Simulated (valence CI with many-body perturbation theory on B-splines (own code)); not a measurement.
## Level structure of Rn XXIII

Computed by relativistic CI+MBPT: four valence electrons over a frozen Dirac-Fock core [Kr] 4d10 4f14, radial functions for each j: 9 s, 9 p, 8 d, 6 f, 3 g, 1 h, with the one-electron correlation potential Σ1, the two-electron term Σ2, the three-electron term Σ3, Breit, model QED; selected CI, second order for the rest, scaled by the run's own slope (own B-spline code, finite nucleus).

No measured spectrum was set against this ion. As an estimate, levels hold to about 250 cm⁻¹ or 0.2 % of their energy and the worst to 1 %, as in measured heavy ions of charge 2 to 7. The list stops below the first excitations out of the core.

Levels 1 to 6 of 6, with energies above the lowest level, (5s^2 5p1/2^2) J=0. "Leading %" is the weight of the configuration and term that name the level; weights of strongly mixed levels are sums over their largest components and can fall short, so below about 35 % the name and the second component can differ from the true leading terms, or belong to a minority configuration. In the jj column 3d3/2^4 stands for four electrons in 3d with j = 3/2. Lifetimes count E1, E2, E3, M1 and M2 decay at the calculated energies, and are blank where another channel may lead or the interval is too uncertain; long ones can be off by a factor of two.

```json
{"No.": "1", "Configuration": "5s²5p²", "Term": "³P", "J": "0", "E (cm⁻¹)": "0", "Leading %": "71", "Lifetime": "", "g": "", "Leading jj": "5s^2 5p1/2^2 (99 %)"}
{"No.": "2", "Configuration": "5s²5p²", "Term": "³P", "J": "1", "E (cm⁻¹)": "322170", "Leading %": "99", "Lifetime": "2.43 μs", "g": "1.500", "Leading jj": "5s^2 5p1/2 5p3/2 (99 %)"}
{"No.": "3", "Configuration": "5s²5p²", "Term": "¹D", "J": "2", "E (cm⁻¹)": "340330", "Leading %": "62", "Lifetime": "34.4 μs", "g": "1.183", "Leading jj": "5s^2 5p1/2 5p3/2 (99 %)"}
{"No.": "4", "Configuration": "5s²5p²", "Term": "³P", "J": "2", "E (cm⁻¹)": "676800", "Leading %": "62", "Lifetime": "1.26 μs", "g": "1.314", "Leading jj": "5s^2 5p3/2^2 (99 %)"}
{"No.": "5", "Configuration": "5s²5p²", "Term": "¹S", "J": "0", "E (cm⁻¹)": "716560", "Leading %": "70", "Lifetime": "954 ns", "g": "", "Leading jj": "5s^2 5p3/2^2 (98 %)"}
{"No.": "6", "Configuration": "5s5p³", "Term": "³P°", "J": "2", "E (cm⁻¹)": "752690", "Leading %": "44", "Lifetime": "94.7 ps", "g": "1.584", "Leading jj": "5s 5p1/2^2 5p3/2 (96 %)"}
```

The ionisation energy to 5s²5p ²P°1/2 of the next ion comes out as 630.61 eV (NIST: 640 ± 30 eV (theoretical)). All 6 levels together are meant to be complete up to 757670 cm⁻¹.

Cost: the calculation behind this needed 98 s of wall time on one thread of Arm Neoverse V1. The host was shared, so the time is rough.
